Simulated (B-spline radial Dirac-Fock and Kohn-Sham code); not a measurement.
Calculated with a radial B-spline solver, using Dirac-Fock ΔSCF + Breit + QED. Free neutral atoms.

Question: Order these X-ray lines by photon energy, lowest first.
A. Lr Lγ3
B. Hf Kβ1
C. Sm Kβ1
D. Lu Kα1
E. Cs Kβ2'
F. Dy Kβ3

Answer: A (28566.1 eV), E (35811.7 eV), C (45410.8 eV), F (51940.5 eV), D (54065.0 eV), B (63227.5 eV).
